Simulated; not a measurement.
`BN1B[SiH2]1` + `[CH3][AlH2]` → `[BH2][AlH2]` + `CN1B[SiH2]1`  (redistribution)

Isolated molecules relaxed with PBE0-D4/def2-TZVP; ΔE leaves out vibrations. CCSD(T)/CBS adds triple-zeta CCSD(T) − MP2 to the extrapolated MP2 energy (def2 sets, frozen cores). This one scheme is used for every species. DFT in def2-TZVPP.

```csv
level,ΔE (kcal/mol),difference from CCSD(T)/CBS
BLYP-D4,42.7,-0.7
BHLYP-D4,44.7,1.3
ωB97X-V,42.5,-0.9
ωB97M-V,44.8,1.4
RPA@PBE/def2-TZVPP,41.5,-1.9
MP2/def2-SVP,44.1,0.7
HF/def2-TZVPP,44.6,1.2
SCS-MP2/def2-TZVPP,44.3,0.9
MP2/def2-QZVPP,46.0,2.6
MP2/CBS(def2),46.2,2.8
CCSD(T)/CBS,43.4,0
```

Largest T1 diagnostic among the species: 0.014.

From PBE to PBE0 (25 % exact exchange), in def2-TZVPP and without D4, ΔE moves by +1.1 kcal/mol. At CCSD(T), def2-SVP lies −2.4 kcal/mol from the extrapolated value and def2-TZVPP −0.5 kcal/mol. Leaving LDA and LC-ωPBE aside and taking each functional with its dispersion term where it has one, the values, not all of them listed here, spread over 4.7 kcal/mol, from revPBE-D4 to ωB97M-V.

CCSD(T)/CBS has its own doubt, a few kJ/mol and more with outer-core shells, so smaller differences from it don't rank the levels.

Wall times of runs on species here (6 to 10 atoms): CCSD(T)/def2-SVP single point (4 runs), 0.3 to 2.5 s each; CCSD(T)/def2-QZVPP single point (2 runs), 3.7 to 6.2 min each. They ran on 2 threads of Arm Neoverse V2 or Intel Xeon Platinum 8488C (where recorded). Some hosts were shared, and the program was a development build.
